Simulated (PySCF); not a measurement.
Compound: C₂H₉PSSi₂.
Cartesian coordinates in Å at the PBE0-D3(BJ)/def2-SVP level; atoms count from 1:
```
atom  x, y, z in Å
C1    -2.7369    0.4041    0.0834
C2    -1.3145    0.2334   -0.3354
S3    -0.6758    0.9786   -1.6352
Si4   -0.1756   -0.9008    0.6912
P5     1.5514   -1.4298   -0.6412
Si6    2.5736    0.5989   -0.5722
H7    -3.2406    1.1957   -0.4889
H8    -3.2745   -0.5486   -0.0712
H9    -2.8048    0.6195    1.1635
H10   -0.9334   -2.1280    1.0951
H11    0.1816   -0.1566    1.9425
H12    2.3160   -1.9970    0.4295
H13    2.6378    1.1778   -1.9429
H14    1.9085    1.5633    0.3572
H15    3.9713    0.3712   -0.0848
```

Computed with PySCF at PBE0/pcSseg-1, non-relativistic, on one gas-phase PBE0-D3(BJ)/def2-SVP geometry that isn't relaxed in the solvent. The solvent is an IEF-PCM continuum (cavity from Bondi-type radii × 1.2). The model holds no explicit solvent molecules, cavitation or dispersion.

```
run  E − E(gas) (kcal/mol)  HOMO (eV)  HOMO–LUMO gap (eV)  dipole (D)
gas                   0.00      -6.67                3.99        2.58
  P                  -2.83      -6.63                4.06        3.67
  Q                  -3.34      -6.64                4.08        3.90
```

Question: The runs were made in acetonitrile and dichloromethane. Which run belongs to which solvent?

Answer: P = dichloromethane, Q = acetonitrile. The dielectric constants are 8.93 (dichloromethane), 35.69 (acetonitrile), and the energy falls further as ε rises. In this model the ground state sees the solvent through ε alone.

Question: How constant is the ratio of the lowering to (ε − 1)/(2ε + 1)?

Answer: 
| solvent | (ε − 1)/(2ε + 1) | E − E(gas) (kcal/mol) | ratio (kcal/mol) | polarisation term (kcal/mol) |
| --- | --- | --- | --- | --- |
| dichloromethane | 0.420 | -2.83 | -6.7 | -3.54 |
| acetonitrile | 0.479 | -3.34 | -7.0 | -4.37 |

The ratio changes by +3.6 % in size from dichloromethane to acetonitrile. The polarisation term is half the interaction of the solute with the induced surface charges.

Time and hardware: 3 timed runs behind this (PBE0/pcSseg-1 NMR shielding; inputs of 15 atoms) took 22 to 30 s of wall time each, on one thread of Arm Neoverse V1. The hosts were shared with other jobs.
